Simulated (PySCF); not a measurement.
C2H5, charge +1, singlet, at a GFN2-xTB geometry (a state made from the parent by changing its charge); PySCF with B3LYP/cc-pVDZ.

Here is a job for PySCF.
```python
from pyscf import gto, scf, dft

mol = gto.M(
    atom='''
C     0.73149949   -0.11379721   -0.00501534
C    -0.63067040    0.14198877   -0.00022929
H     1.47429024    0.67438726   -0.10389260
H     1.12056285   -1.12450943    0.09092181
H    -1.11179911   -0.36768008    0.86634101
H    -0.93972155    1.18105279   -0.10094890
H    -1.14830696   -0.53239995   -0.72095357
''',
    basis='cc-pvdz',
    charge=1,
    verbose=4,
)

mf = dft.RKS(mol)
mf.xc = 'b3lyp'
mf.DIIS = scf.EDIIS
mf.kernel()
mf.analyze()
```

The log (banner, timings and long lists left out):

```
PySCF version 2.14.0

[INPUT] verbose = 4
[INPUT] num. atoms = 7
[INPUT] num. electrons = 16
[INPUT] charge = 1
[INPUT] spin (= nelec alpha-beta = 2S) = 0
[INPUT] symmetry False subgroup None
[INPUT] Mole.unit = angstrom
[INPUT] Symbol           X                Y                Z      unit          X                Y                Z       unit  Magmom
[INPUT]  1 C      0.731499490000  -0.113797210000  -0.005015340000 AA    1.382333696359  -0.215045560640  -0.009477619022 Bohr   0.0
[INPUT]  2 C     -0.630670400000   0.141988770000  -0.000229290000 AA   -1.191794330870   0.268319888064  -0.000433295303 Bohr   0.0
[INPUT]  3 H      1.474290240000   0.674387260000  -0.103892600000 AA    2.786004781719   1.274407223296  -0.196328560369 Bohr   0.0
[INPUT]  4 H      1.120562850000  -1.124509430000   0.090921810000 AA    2.117556891862  -2.125014847191   0.171817319650 Bohr   0.0
[INPUT]  5 H     -1.111799110000  -0.367680080000   0.866341010000 AA   -2.100995823435  -0.694814652658   1.637147239379 Bohr   0.0
[INPUT]  6 H     -0.939721550000   1.181052790000  -0.100948900000 AA   -1.775816362852   2.231866311753  -0.190765773576 Bohr   0.0
[INPUT]  7 H     -1.148306960000  -0.532399950000  -0.720953570000 AA   -2.169985661332  -1.006090094232  -1.362404795827 Bohr   0.0

nuclear repulsion = 38.0839877419812
number of shells = 25
number of NR pGTOs = 87
number of NR cGTOs = 53
basis = cc-pvdz
ecp = {}

******** <class 'pyscf.dft.rks.RKS'> ********
method = RKS
initial guess = minao
damping factor = 0
level_shift factor = 0
DIIS = <class 'pyscf.scf.diis.EDIIS'>
diis_start_cycle = 1
diis_space = 8
diis_damp = 0
SCF conv_tol = 1e-09
SCF conv_tol_grad = None
SCF max_cycles = 50
direct_scf = True
direct_scf_tol = 1e-13
XC library pyscf.dft.libxc version 7.1.2
    S. Lehtola, C. Steigemann, M. J. T. Oliveira, and M. A. L. Marques,  SoftwareX 7, 1–5 (2018)
XC functionals = b3lyp
    P. J. Stephens, F. J. Devlin, C. F. Chabalowski, and M. J. Frisch,  J. Phys. Chem. 98, 11623 (1994)
radial grids:
    Treutler-Ahlrichs [JCP 102, 346 (1995); DOI:10.1063/1.469408] (M4) radial grids

becke partition: Becke, JCP 88, 2547 (1988); DOI:10.1063/1.454033
pruning grids: <function nwchem_prune>
grids dens level: 3
symmetrized grids: False
atomic radii adjust function: <function treutler_atomic_radii_adjust>
small_rho_cutoff = 0
Set gradient conv threshold to 3.16228e-05
Initial guess from minao.
tot grids = 77280
init E= -79.1769040317534
  HOMO = -0.398656125276078  LUMO = -0.178342934202928  gap/eV = 5.99503
cycle= 1 E= -78.8367846055234  delta_E= 0.34  |g|= 0.251  |ddm|=  2.2
  HOMO = -0.636427514853308  LUMO = -0.436150455561988  gap/eV = 5.44982
cycle= 2 E= -78.8217923079355  delta_E= 0.015  |g|= 0.345  |ddm|= 0.475
  HOMO = -0.646776125082302  LUMO = -0.396145602720328  gap/eV = 6.82000
cycle= 3 E= -78.853014328324  delta_E= -0.0312  |g|= 0.0666  |ddm|= 0.296
  HOMO = -0.646776125039879  LUMO = -0.396145601730349  gap/eV = 6.82000
cycle= 4 E= -78.8530143280064  delta_E= 3.18e-10  |g|= 0.0666  |ddm|= 6.36e-09
  HOMO = -0.646776125065375  LUMO = -0.39614560232536  gap/eV = 6.82000
cycle= 5 E= -78.8530143281974  delta_E= -1.91e-10  |g|= 0.0666  |ddm|= 3.82e-09
  HOMO = -0.646776125289487  LUMO = -0.396145607555221  gap/eV = 6.82000
cycle= 6 E= -78.8530143298738  delta_E= -1.68e-09  |g|= 0.0666  |ddm|= 3.36e-08
  HOMO = -0.646776125082519  LUMO = -0.396145602725416  gap/eV = 6.82000
cycle= 7 E= -78.8530143283259  delta_E= 1.55e-09  |g|= 0.0666  |ddm|= 3.1e-08
  HOMO = -0.646776125082713  LUMO = -0.396145602729917  gap/eV = 6.82000
cycle= 8 E= -78.8530143283273  delta_E= -1.36e-12  |g|= 0.0666  |ddm|= 2.89e-11
  HOMO = -0.646776125068686  LUMO = -0.396145602402598  gap/eV = 6.82000
cycle= 9 E= -78.8530143282221  delta_E= 1.05e-10  |g|= 0.0666  |ddm|= 2.1e-09
  HOMO = -0.643956331040128  LUMO = -0.385555664493192  gap/eV = 7.03144
cycle= 10 E= -78.8506588122716  delta_E= 0.00236  |g|= 0.116  |ddm|= 0.0417
  HOMO = -0.64154004329716  LUMO = -0.406403125348592  gap/eV = 6.39840
cycle= 11 E= -78.8514233477261  delta_E= -0.000765  |g|=  0.1  |ddm|= 0.161
  HOMO = -0.64275829282006  LUMO = -0.398375884324385  gap/eV = 6.64998
cycle= 12 E= -78.8543668814225  delta_E= -0.00294  |g|= 0.00865  |ddm|= 0.0747
  HOMO = -0.642758292196151  LUMO = -0.398375888098071  gap/eV = 6.64998
cycle= 13 E= -78.8543668813336  delta_E= 8.89e-11  |g|= 0.00865  |ddm|= 2.95e-08
  HOMO = -0.64275829232049  LUMO = -0.398375887346015  gap/eV = 6.64998
cycle= 14 E= -78.8543668813508  delta_E= -1.72e-11  |g|= 0.00865  |ddm|= 5.88e-09
  HOMO = -0.642758292995574  LUMO = -0.398375883262793  gap/eV = 6.64998
cycle= 15 E= -78.8543668814466  delta_E= -9.58e-11  |g|= 0.00865  |ddm|= 3.19e-08
  HOMO = -0.642758292371433  LUMO = -0.39837588703789  gap/eV = 6.64998
cycle= 16 E= -78.8543668813584  delta_E= 8.82e-11  |g|= 0.00865  |ddm|= 2.95e-08
  HOMO = -0.642758292444772  LUMO = -0.398375886594302  gap/eV = 6.64998
cycle= 17 E= -78.8543668813691  delta_E= -1.08e-11  |g|= 0.00865  |ddm|= 3.47e-09
  HOMO = -0.642758292808735  LUMO = -0.398375884392886  gap/eV = 6.64998
cycle= 18 E= -78.8543668814202  delta_E= -5.11e-11  |g|= 0.00865  |ddm|= 1.72e-08
  HOMO = -0.644158584295175  LUMO = -0.393641442113423  gap/eV = 6.81692
cycle= 19 E= -78.8538119541605  delta_E= 0.000555  |g|= 0.0451  |ddm|= 0.0369
  HOMO = -0.643430238225773  LUMO = -0.39953522320778  gap/eV = 6.63672
cycle= 20 E= -78.8542929447469  delta_E= -0.000481  |g|= 0.0177  |ddm|= 0.047
  HOMO = -0.642883323193113  LUMO = -0.398625733225543  gap/eV = 6.64659
cycle= 21 E= -78.8543483339082  delta_E= -5.54e-05  |g|= 0.0118  |ddm|= 0.00664
  HOMO = -0.642883323370996  LUMO = -0.39862573223385  gap/eV = 6.64659
cycle= 22 E= -78.8543483339766  delta_E= -6.84e-11  |g|= 0.0118  |ddm|= 7.95e-09
  HOMO = -0.64288332367562  LUMO = -0.398625730534854  gap/eV = 6.64659
cycle= 23 E= -78.8543483340946  delta_E= -1.18e-10  |g|= 0.0118  |ddm|= 1.36e-08
  HOMO = -0.642883322380248  LUMO = -0.398625737758808  gap/eV = 6.64659
cycle= 24 E= -78.8543483335947  delta_E= 5e-10  |g|= 0.0118  |ddm|= 5.79e-08
  HOMO = -0.642883323324505  LUMO = -0.398625732492892  gap/eV = 6.64659
cycle= 25 E= -78.8543483339588  delta_E= -3.64e-10  |g|= 0.0118  |ddm|= 4.22e-08
  HOMO = -0.642883320679515  LUMO = -0.39862574724352  gap/eV = 6.64659
cycle= 26 E= -78.8543483329393  delta_E= 1.02e-09  |g|= 0.0118  |ddm|= 1.18e-07
  HOMO = -0.642883324197542  LUMO = -0.398625727624978  gap/eV = 6.64659
cycle= 27 E= -78.8543483342955  delta_E= -1.36e-09  |g|= 0.0118  |ddm|= 1.57e-07
  HOMO = -0.64394395789473  LUMO = -0.396503884106223  gap/eV = 6.73319
cycle= 28 E= -78.8543084474776  delta_E= 3.99e-05  |g|= 0.0168  |ddm|= 0.0209
  HOMO = -0.643377345776538  LUMO = -0.397981221232087  gap/eV = 6.67757
cycle= 29 E= -78.8543850265788  delta_E= -7.66e-05  |g|= 0.00214  |ddm|= 0.0139
  HOMO = -0.643377344546599  LUMO = -0.397981224144941  gap/eV = 6.67757
cycle= 30 E= -78.8543850265337  delta_E= 4.51e-11  |g|= 0.00214  |ddm|= 2.79e-08
  HOMO = -0.643377347867217  LUMO = -0.397981215785462  gap/eV = 6.67757
cycle= 31 E= -78.8543850266611  delta_E= -1.27e-10  |g|= 0.00214  |ddm|= 7.88e-08
  HOMO = -0.643377344342387  LUMO = -0.397981223861602  gap/eV = 6.67757
cycle= 32 E= -78.8543850265352  delta_E= 1.26e-10  |g|= 0.00214  |ddm|= 7.82e-08
  HOMO = -0.643377345041508  LUMO = -0.397981222386877  gap/eV = 6.67757
cycle= 33 E= -78.8543850265583  delta_E= -2.31e-11  |g|= 0.00214  |ddm|= 1.46e-08
  HOMO = -0.643377339050101  LUMO = -0.397981236260717  gap/eV = 6.67757
cycle= 34 E= -78.8543850263415  delta_E= 2.17e-10  |g|= 0.00214  |ddm|= 1.34e-07
  HOMO = -0.643377352248257  LUMO = -0.397981208662287  gap/eV = 6.67757
cycle= 35 E= -78.8543850267853  delta_E= -4.44e-10  |g|= 0.00214  |ddm|= 2.75e-07
  HOMO = -0.643168248853438  LUMO = -0.398219760747152  gap/eV = 6.66539
cycle= 36 E= -78.8543760902147  delta_E= 8.94e-06  |g|= 0.00608  |ddm|= 0.00293
  HOMO = -0.643432380156093  LUMO = -0.397446636906955  gap/eV = 6.69361
cycle= 37 E= -78.8543828792018  delta_E= -6.79e-06  |g|= 0.00349  |ddm|= 0.00707
  HOMO = -0.643469007043528  LUMO = -0.397739470224144  gap/eV = 6.68664
cycle= 38 E= -78.8543860169357  delta_E= -3.14e-06  |g|= 0.00114  |ddm|= 0.00191
  HOMO = -0.643469020299171  LUMO = -0.397739423051794  gap/eV = 6.68664
cycle= 39 E= -78.8543860166097  delta_E= 3.26e-10  |g|= 0.00114  |ddm|= 4.15e-07
  HOMO = -0.643469036163313  LUMO = -0.397739366458317  gap/eV = 6.68664
cycle= 40 E= -78.854386016217  delta_E= 3.93e-10  |g|= 0.00114  |ddm|= 4.97e-07
  HOMO = -0.64346902168211  LUMO = -0.397739418107336  gap/eV = 6.68664
cycle= 41 E= -78.8543860165746  delta_E= -3.58e-10  |g|= 0.00114  |ddm|= 4.54e-07
  HOMO = -0.643469017303274  LUMO = -0.397739433725365  gap/eV = 6.68664
cycle= 42 E= -78.8543860166833  delta_E= -1.09e-10  |g|= 0.00114  |ddm|= 1.37e-07
  HOMO = -0.643469036514702  LUMO = -0.397739365257337  gap/eV = 6.68664
cycle= 43 E= -78.8543860162084  delta_E= 4.75e-10  |g|= 0.00114  |ddm|= 6.02e-07
  HOMO = -0.643469019701161  LUMO = -0.397739425167574  gap/eV = 6.68664
cycle= 44 E= -78.8543860166237  delta_E= -4.15e-10  |g|= 0.00114  |ddm|= 5.27e-07
  HOMO = -0.643304226397494  LUMO = -0.397900828078298  gap/eV = 6.67777
cycle= 45 E= -78.8543852680793  delta_E= 7.49e-07  |g|= 0.00199  |ddm|= 0.00227
  HOMO = -0.643384943730001  LUMO = -0.397727815682636  gap/eV = 6.68467
cycle= 46 E= -78.8543863135771  delta_E= -1.05e-06  |g|= 0.000407  |ddm|= 0.00175
  HOMO = -0.64338493208566  LUMO = -0.397727837954065  gap/eV = 6.68467
cycle= 47 E= -78.8543863136473  delta_E= -7.02e-11  |g|= 0.000407  |ddm|= 2.35e-07
  HOMO = -0.643384940560332  LUMO = -0.397727827258936  gap/eV = 6.68467
cycle= 48 E= -78.8543863136077  delta_E= 3.96e-11  |g|= 0.000407  |ddm|= 1.34e-07
  HOMO = -0.643385013813313  LUMO = -0.397727715337054  gap/eV = 6.68468
cycle= 49 E= -78.8543863132301  delta_E= 3.78e-10  |g|= 0.000409  |ddm|= 1.29e-06
  HOMO = -0.643385017930572  LUMO = -0.397727709729143  gap/eV = 6.68468
cycle= 50 E= -78.8543863132104  delta_E= 1.97e-11  |g|= 0.000409  |ddm|= 6.8e-08
SCF not converged.
SCF energy = -78.8543863132104
**** SCF Summaries ****
Total Energy =                         -78.854386313210384
Nuclear Repulsion Energy =              38.083987741981176
One-electron Energy =                 -175.070049655123654
Two-electron Energy =                   58.131675599932102
Two-electron Coulomb Energy =           70.507318196296922
DFT Exchange-Correlation Energy =      -12.375642596364822
HOMO-LUMO gap [eV] =                     6.684675842103192
**** MO energy ****
MO #1   energy= -10.5643258588511  occ= 2
MO #2   energy= -10.4632933834329  occ= 2
MO #3   energy= -1.08185306082548  occ= 2
MO #4   energy= -0.896508388088484 occ= 2
MO #5   energy= -0.763784101596117 occ= 2
MO #6   energy= -0.713362367106251 occ= 2
MO #7   energy= -0.674907369908258 occ= 2
MO #8   energy= -0.643385017930572 occ= 2
MO #9   energy= -0.397727709729143 occ= 0
MO #10  energy= -0.156127155303527 occ= 0
MO #11  energy= -0.129121772089171 occ= 0
MO #12  energy= -0.112354959652415 occ= 0
MO #13  energy= -0.100404435878362 occ= 0
MO #14  energy= -0.0360471338566888 occ= 0
MO #15  energy= 0.018391997367309  occ= 0
MO #16  energy= 0.143407522915223  occ= 0
 ** Mulliken pop on meta-lowdin orthogonal AOs  **
 ** Mulliken pop  **
 ** Mulliken atomic charges  **
charge of    0C =      0.23460
charge of    1C =     -0.29674
charge of    2H =      0.19881
charge of    3H =      0.19361
charge of    4H =      0.24691
charge of    5H =      0.17589
charge of    6H =      0.24692

WARN: System has nonzero charge 1; the dipole moment is origin-dependent.
Location of origin: [0. 0. 0.]

Dipole moment(X, Y, Z, Debye):  0.60729, -0.63090,  0.05149
```

The run did not converge; its last values are not results.
